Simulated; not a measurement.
The numbers below are computed, except where a source is named.
Species: the thorium ion Th+. Configuration: [Rn] 6d2 7s1 (not the ground configuration). Level of theory: scalar-relativistic Kohn-Sham, PBE, spin-polarised, spherical densities, finite nucleus; open shells are filled with parallel spins first (spin-orbit coupling, left out, can overturn this in heavy ions); Fermi nuclear charge, rms radius 5.7848 fm (a radial shooting solver on a logarithmic mesh with Libxc functionals).

Normalised radial functions P(r) = r R(r), r in bohr:

r	6s up	6p down
0.003176	0.1130	0.0124
0.004373	0.1232	0.0203
0.005974	0.1245	0.0323
0.008228	0.1102	0.0509
0.01124	0.0737	0.0764
0.01548	0.0084	0.1093
0.02115	-0.0770	0.1421
0.02912	-0.1604	0.1607
0.03978	-0.1871	0.1384
0.05479	-0.1014	0.0479
0.07485	0.0895	-0.0969
0.1031	0.2569	-0.2151
0.1408	0.1777	-0.1611
0.1939	-0.1693	0.1004
0.2649	-0.3709	0.3099
0.3648	-0.0343	0.1367
0.4984	0.4789	-0.3060
0.6864	0.3791	-0.4448
0.9377	-0.3738	0.0305
1.291	-0.9480	0.6785
1.764	-0.8293	0.8686
2.43	-0.3832	0.5802
3.319	-0.0984	0.2333
4.571	-0.0116	0.0508
6.245	-0.0006	0.0055
8.6	0.0000	0.0002
11.75	0.0000	0.0000

6s up: eigenvalue -51.914 eV, 5 radial nodes at r = 0.0160, 0.0655, 0.168, 0.372, 0.815 bohr, <r> = 1.54 bohr, 90 % of the charge inside 2.19 bohr. 6p down: eigenvalue -28.731 eV, 4 radial nodes at r = 0.0613, 0.174, 0.404, 0.925 bohr, <r> = 1.86 bohr, 90 % of the charge inside 2.67 bohr.

The run behind this needed 0.57 s on one thread (processor not recorded).
